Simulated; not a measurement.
Molecule: CH$_{7}$ClNSi$_{2}$, net charge 0, doublet state. It need not be the lowest isomer of its formula. 
Structure (B3LYP-D3(BJ)/def2-TZVP minimum search):
```
Si
N 1 1.7239
H 2 1.0133 1 114.15
Si 2 1.7401 3 113.79 1 166.79
H 1 1.4756 2 108.49 3 -43.23
H 4 1.4875 2 107.86 3 157.84
H 4 1.4903 6 110.38 2 117.51
C 1 1.8548 5 113.29 2 123.56
H 8 1.0909 1 111.20 5 175.37
H 8 1.0910 9 107.92 1 120.42
H 8 1.0915 9 108.42 10 117.52
Cl 1 2.0839 5 105.01 2 -118.74
```
Charge 0, spin multiplicity 2.

Wanted: atomisation energy (electronic, to ground-state atoms), in kJ/mol. Cores are frozen in the correlated levels unless marked. Open shells are spin-unrestricted. Spin-orbit coupling is left out. Non-relativistic. The coupled-cluster limit lacks core correlation, which all-electron functionals hold. CBS(X,Y): correlation extrapolated as X^-3; Hartree-Fock from the larger set.

| level | program | atomisation energy (kJ/mol) |
|---|---|---|
| BLYP-D3(BJ)/def2-TZVPD | unnamed code + dftd3 | 4042.1 |
| BLYP-D4/def2-TZVPD | unnamed code + dftd4 | 4041.5 |
| PBE0/def2-TZVP | unnamed code | ___ |
| BHLYP/def2-TZVPD | unnamed code | 3949.2 |
| LC-wPBE-D4/def2-TZVPD | unnamed code + dftd4 | 4071.1 |
| LC-wPBE/def2-TZVPD | unnamed code | 4033.7 |
| B2GP-PLYP-D3(BJ)/def2-TZVPD | unnamed code + dftd3 | 4021.6 |
| SCS-MP2/6-31G* | unnamed code | 3592.0 |
| CCSD/6-31G | unnamed code | ___ |
| CCSD(T)/CBS(cc-pV(T+d)Z,cc-pV(Q+d)Z) | unnamed code | ___ |

Problem. Complete the blanks.

Solution. 
- PBE0/def2-TZVP, atomisation energy (kJ/mol): 4025.1
- CCSD/6-31G, atomisation energy (kJ/mol): 3178.3
- CCSD(T)/CBS(cc-pV(T+d)Z,cc-pV(Q+d)Z), atomisation energy (kJ/mol): 4075.2
